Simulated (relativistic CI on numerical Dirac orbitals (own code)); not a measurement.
# Level scheme of Mt98+

Calculated at this level of theory: Dirac-Coulomb-Breit CI, orbitals from a KLI potential per configuration, a model potential for QED, unscaled Slater integrals (own radial code, finite nucleus).

Configurations in the expansion (outside the closed core [Ne]): 3s, 3p, 3d, 4s, 4p, 4d, 4f, 5s, 5p, 5d, 5f, 5g, 6s, 6p, 6d, 7s, 7p. Levels of other configurations are missing.

The lowest level is 3s ²S1/2, with 100 % of that term; Hund's rules for 3s give ²S with J = 1/2, in agreement.

```
No.  Configuration  Term    J   E (Ry)    %  Lifetime (s)  jj configuration (%)
  1             3s    ²S  1/2     0.00  100                            3s (100)
  2             3p   ²P°  1/2    21.84  100      1.10e-11           3p1/2 (100)
  3             3p   ²P°  3/2   215.94  100      9.53e-15           3p3/2 (100)
  4             3d    ²D  3/2   238.08  100      1.27e-14           3d3/2 (100)
  5             3d    ²D  5/2   274.56  100      4.63e-13           3d5/2 (100)
  6             4s    ²S  1/2   648.38  100      1.85e-15              4s (100)
  7             4p   ²P°  1/2   657.15  100      1.55e-15           4p1/2 (100)
  8             4p   ²P°  3/2   736.23  100      5.91e-15           4p3/2 (100)
  9             4d    ²D  3/2   744.59  100      1.90e-15           4d3/2 (100)
 10             4d    ²D  5/2   760.36  100      1.51e-15           4d5/2 (100)
 11             4f   ²F°  5/2   764.17  100      6.91e-16           4f5/2 (100)
 12             4f   ²F°  7/2   771.13  100      7.40e-16           4f7/2 (100)
 13             5s    ²S  1/2   931.20  100      2.46e-15              5s (100)
 14             5p   ²P°  1/2   935.51  100      2.03e-15           5p1/2 (100)
 15             5p   ²P°  3/2   974.96  100      6.82e-15           5p3/2 (100)
 16             5d    ²D  3/2   979.03  100      2.46e-15           5d3/2 (100)
 17             5d    ²D  5/2   987.16  100      2.06e-15           5d5/2 (100)
 18             5f   ²F°  5/2   989.07  100      1.31e-15           5f5/2 (100)
 19             5f   ²F°  7/2   992.66  100      1.41e-15           5f7/2 (100)
 20             5g    ²G  7/2   992.91  100      2.31e-15           5g7/2 (100)
 21             5g    ²G  9/2   995.01  100      2.38e-15           5g9/2 (100)
 22             6s    ²S  1/2  1078.71  100      3.60e-15              6s (100)
 23             6p   ²P°  1/2  1081.13  100      2.96e-15           6p1/2 (100)
 24             6p   ²P°  3/2  1103.52  100      8.94e-15           6p3/2 (100)
 25             6d    ²D  3/2  1105.81  100      3.50e-15           6d3/2 (100)
 26             6d    ²D  5/2  1110.51  100      3.04e-15           6d5/2 (100)
 27             7s    ²S  1/2  1165.07  100      5.26e-15              7s (100)
 28             7p   ²P°  1/2  1166.56  100      4.39e-15           7p1/2 (100)
 29             7p   ²P°  3/2  1180.45  100      1.23e-14           7p3/2 (100)
```

Energies count from the lowest computed level; ° marks odd parity; lifetimes are radiative, by E1, M1, E2, M2 decay to levels of this space only. Filled j subshells are mostly left out of the jj labels.

The mean weight of the leading LS term, summed over parents, in these 29 levels is 100 %, and that of the leading jj configuration (from the same eigenvectors) 100 %.

At this charge energies of transitions that change n are usually good to better than 1 %, and those within a shell (Δn = 0) to a few per cent.

Time and hardware: the run behind this needed 0.66 s of wall time on one thread (processor not recorded).
